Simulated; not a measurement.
Reactions of `CC(C)[O][AlH2]`.

Gas-phase electronic energies from the program, PBE0-D4/def2-TZVP geometries. CBS: MP2 limit from def2 TZ/QZ plus the TZ coupled-cluster correction, frozen cores. This one scheme is used for every species. DFT in def2-TZVPP. Elements past krypton have def2 core potentials. For Br, Ga, I, Sn outer-core shells are correlated without core-valence functions, which leaves a few kJ/mol of doubt a bond. Scalar relativity is left out up to krypton. One conformer a species, not always the lowest.

```
                                                                                   reaction  CCSD(T)/CBS(def2) (kcal/mol)
                                          `CC(C)[O][AlH2]` + `OBS` → `COBS` + `CC[O][AlH2]`                          15.4
                  `CC(C)[O][AlH2]` + `F[SiH2]S[SiH3]` → `F[SiH2][S][AlH2]` + `CC(C)O[SiH3]`                             ?
                                          `CC(C)[O][AlH2]` + HCl → `CC(C)Cl` + `[OH][AlH2]`                             ?
           `CC(C)[O][AlH2]` + `[F][SnH]([F])[I]` → `[CH3][Sn]([F])([F])[I]` + `CC[O][AlH2]`                          -9.5
                    `CC(C)[O][AlH2]` + `CN[SiH2][SiH3]` → `CN[SiH2][AlH2]` + `CC(C)O[SiH3]`                          14.0
         `CC(C)[O][AlH2]` + `[CH3][SnH]([OH])[SH]` → `C[O][SnH]([CH3])[SH]` + `CC[O][AlH2]`                          17.2
                                    `CC(C)[O][AlH2]` + `BCOC` → `CO[CH2][AlH2]` + `BOC(C)C`                             ?
`CC(C)[O][AlH2]` + `[OH][Ga]([Br])[O][SiH3]` → `CC(C)[O][Ga]([Br])[O][SiH3]` + `[OH][AlH2]`                          -2.1
                                  `CC(C)[O][AlH2]` + `BSC(O)O` → `BSC(O)OC` + `CC[O][AlH2]`                          13.0
                `CC(C)[O][AlH2]` + `CB[SiH2][SiH2]Cl` → `CB[SiH2][AlH2]` + `CC(C)O[SiH2]Cl`                           5.4
```

(1) Fill in the missing values. (Estimate.)

Largest T1 diagnostic: 0.014, for `CB[SiH2][AlH2]`.

Results:

(1) The program gave: `CC(C)[O][AlH2]` + `F[SiH2]S[SiH3]` → `F[SiH2][S][AlH2]` + `CC(C)O[SiH3]`: -4.3 kcal/mol; `CC(C)[O][AlH2]` + HCl → `CC(C)Cl` + `[OH][AlH2]`: -7.3 kcal/mol; `CC(C)[O][AlH2]` + `BCOC` → `CO[CH2][AlH2]` + `BOC(C)C`: +1.6 kcal/mol.

Wall-clock times of runs on species here (2 to 18 atoms): PBE0-D4/def2-TZVPP single point (26 runs), 0.2 to 9.5 s each on 2 to 4 threads, plus one NVIDIA H100 GPU for 4 of the runs; PBE0-D4/def2-TZVP relaxation (26 runs), 0.65 s to 2.9 min each on 2 to 4 threads, plus one NVIDIA H100 GPU for 5 of the runs; CCSD(T)/def2-TZVPP single point (26 runs), 0.25 s to 17 min each on 2 to 4 threads, plus one NVIDIA H100 GPU for 7 of the runs; PBE0-D4/def2-TZVP vibrational analysis (19 runs), 1.5 s to 8.5 min each on 2 to 4 threads, plus one NVIDIA H100 GPU for one of the runs. They ran on various AMD EPYC, Arm Neoverse and Intel Xeon processors (where recorded). Some hosts and some GPUs were shared, and the program was a development build.
